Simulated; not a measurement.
Geometry (Å), basis def2-TZVP:
```xyz
2

Zn     0.00000     0.00000    -0.74981
Cl     0.00000     0.00000     1.32320
```

Output of a run of the program:

```
WARN dft: RAYON_NUM_THREADS=1 ignored (pool sized by the plan → 1); use --threads N
Functional definition: PBE0
integrals: 0.03 GiB planned
680 factors; integrals over basis functions are off by at most 2.9e-4 eV
mean field: 0.25 GiB planned
mean field evaluation 1: about -60915.5706 eV, gradient 5.9e1 eV
mean field evaluation 2: about -60856.5310 eV, gradient 1.4e2 eV
mean field evaluation 4: about -60923.4534 eV, gradient 6.2e0 eV
mean field evaluation 8: about -60923.6154 eV, gradient 3.6e-1 eV
mean field evaluation 16: about -60923.6158 eV, gradient 2.7e-5 eV
mean field -60923.61584801 eV, -2238.9015869043 hartree, gradient 2.7e-5 eV, S^2 0.000000; 0 other end points of the search recorded, 0 dependent functions left out
the calculation of the forces begins
reference -60923.61587801 eV, -2238.9015880068 hartree; 23, 23 occupied and 62, 62 virtual orbitals, 680 factors
relax step   1: F+E_penalty+E_count = -60923.61584801 eV  Δ(F+E_penalty+E_count) = +0.000e0 eV  max|allowed force component| = 3.244e-1 eV/Å  Δτ_max = 0.0000 Å  (29 SCF iters, accepted)
these checks for a lower state are left out or cut short: starts, cluster_reference, orbital_swaps, neighbouring_geometries, increment
integrals: 0.03 GiB planned
680 factors; integrals over basis functions are off by at most 2.8e-4 eV
mean field: 0.25 GiB planned
mean field -60923.61892234 eV, -2238.9016998840 hartree, gradient 1.9e-5 eV, S^2 0.000000; 0 other end points of the search recorded, 0 dependent functions left out
the calculation of the forces begins
reference -60923.61895226 eV, -2238.9017009833 hartree; 23, 23 occupied and 62, 62 virtual orbitals, 680 factors
relax step   2: F+E_penalty+E_count = -60923.61892234 eV  Δ(F+E_penalty+E_count) = -3.074e-3 eV  max|allowed force component| = 3.691e-2 eV/Å  Δτ_max = 0.0084 Å  (36 SCF iters, accepted)
these checks for a lower state are left out or cut short: starts, cluster_reference, orbital_swaps, neighbouring_geometries, increment
integrals: 0.03 GiB planned
680 factors; integrals over basis functions are off by at most 2.8e-4 eV
mean field: 0.25 GiB planned
mean field evaluation 32: about -60923.6190 eV, gradient 7.7e-6 eV
mean field -60923.61896046 eV, -2238.9017012849 hartree, gradient 7.7e-6 eV, S^2 0.000000; 0 other end points of the search recorded, 0 dependent functions left out
the calculation of the forces begins
reference -60923.61899037 eV, -2238.9017023838 hartree; 23, 23 occupied and 62, 62 virtual orbitals, 680 factors
relax step   3: F+E_penalty+E_count = -60923.61896046 eV  Δ(F+E_penalty+E_count) = -3.812e-5 eV  max|allowed force component| = 2.320e-3 eV/Å  Δτ_max = 0.0011 Å  (26 SCF iters, accepted)
integrals: 0.03 GiB planned
680 factors; integrals over basis functions are off by at most 2.8e-4 eV
mean field: 0.25 GiB planned
mean field -60923.61896046 eV, -2238.9017012849 hartree, gradient 7.7e-6 eV, S^2 0.000000; 1 other end points of the search recorded, 0 dependent functions left out
the calculation of the forces begins
reference -60923.61899037 eV, -2238.9017023838 hartree; 23, 23 occupied and 62, 62 virtual orbitals, 680 factors
Total energy: -60923.61899037 eV, -2238.9017023838 hartree
Atom 0 at    -0.000000     0.000000    -0.740293 Å, force     0.000000     0.000000    -0.002320 eV/Å
Atom 1 at     0.000000    -0.000000     1.313679 Å, force     0.000000    -0.000000     0.002320 eV/Å
Dipole moment:    -0.000000     0.000000    -1.130953 e Å
```

Question: Write an input that produces this run.

Answer: This is not unique; one that fits is 
Input:
```yaml
crystal:
  periodic: [false, false, false]
  atoms:
    - {symbol: Zn, position_ang: [-0.00000000, -0.00000000, -0.74981373]}
    - {symbol: Cl, position_ang: [0.00000000, 0.00000000, 1.32320071]}
basis:
  gaussian:
    orbitals: def2-TZVP
hamiltonian:
  xc: {name: PBE0}
total_charge: 1
relax: {f_tol: 0.003, max_steps: 100}
```
